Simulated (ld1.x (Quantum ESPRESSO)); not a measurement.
**Pseudopotential generation for Hf (Z = 72): PAW, LDA (PZ), scalar-relativistic.**

The input file (ld1.x (Quantum ESPRESSO) 7.5):

```
&input
   title='Hf', zed=72., rel=1, dft='PZ', iswitch=3,
   config='[Xe] 4f14 5d2 6s2 6p0',
   nld=3, rlderiv=3.40, eminld=-2.0, emaxld=5.0, deld=0.02
 /
 &inputp
   pseudotype=3, lpaw=.true., tm=.true., lloc=-1, rcloc=2.75,
   nlcc=.true., new_core_ps=.true.,
   which_augfun='PSQ', rmatch_augfun_nc=.true.,
   file_pseudopw='Hf.UPF', file_wfcaegen='ae.wfc', file_wfcncgen='nc.wfc', file_beta='beta', file_chi='chi', file_wfcusgen='us.wfc'
 /
6
6S  1  0   2.00   0.00  2.15  2.95  0.0
6S  1  0   0.00   3.55  2.15  2.95  0.0
6P  2  1   0.00   0.00  2.35  3.15  0.0
6P  2  1   0.00   4.05  2.35  3.15  0.0
5D  3  2   2.00   0.00  2.35  2.90  0.0
5D  3  2   0.00   2.70  2.35  2.90  0.0
 &test
   configts(1)='5d2 6s2 6p0'
 /
```

Command:

```bash
ld1.x < Hf.in > Hf.out
```

The program printed (shortened: banner, matrices, multipoles, cross overlaps and the repeated all-electron block are left out):

```
[... start of the log left out ...]
     s(5P/5P) =  1.000000  <r> =   1.3431  <r2> =    2.0542  r(max) =   1.1599
     s(4D/4D) =  1.000000  <r> =   0.5354  <r2> =    0.3327  r(max) =   0.4716
     s(4F/4F) =  1.000000  <r> =   0.6772  <r2> =    0.5954  r(max) =   0.4542
     s(5D/5D) =  1.000000  <r> =   2.4926  <r2> =    7.7805  r(max) =   1.7089
     s(6S/6S) =  1.000000  <r> =   3.4238  <r2> =   13.3774  r(max) =   2.8888
     s(6P/6P) =  1.000000  <r> =   5.0253  <r2> =   29.3667  r(max) =   4.0484

     ------------------------ End of All-electron run ------------------------

     --------------------- Generating PAW atomic setup --------------------

      Generating local potential from pseudized AE potential:
      Matching radius rcloc =   2.7500

      Local pseudo, rcloc= 2.782 Estimated cut-off energy=     3.17 Ry

      Computing core charge for nlcc:

       r > 1.96 : true rho core
      Core charge pseudized with two Bessel functions
      Integrated core pseudo-charge :  11.87
      Wfc-us  6S rcutus= 2.925  Estimated cut-off energy=     5.23 Ry
      Wfc-us  6S rcutus= 2.925  Estimated cut-off energy=    12.63 Ry
      Wfc-us  6P rcutus= 3.153  Estimated cut-off energy=     7.14 Ry
      Wfc-us  6P rcutus= 3.153  Estimated cut-off energy=    15.86 Ry
      Wfc-us  5D rcutus= 2.925  Estimated cut-off energy=    13.50 Ry
      Wfc-us  5D rcutus= 2.925  Estimated cut-off energy=    13.38 Ry

     Required augmentation: PSQ   radius:    3.150000

 %%%%%%%%%%%%%%%%%%%%%%%%%%%%%%%%%%%%%%%%%%%%%%%%%%%%%%%%%%%%%%%%%%%%%%%%%%%%%%
     Error in routine find_q (1):
     problem finding q
 %%%%%%%%%%%%%%%%%%%%%%%%%%%%%%%%%%%%%%%%%%%%%%%%%%%%%%%%%%%%%%%%%%%%%%%%%%%%%%

     stopping ...
```

The run stopped because no Bessel wave vectors were found for the pseudised augmentation function at its matching radius.

The run took about 0.14 s on one core of a shared server CPU.
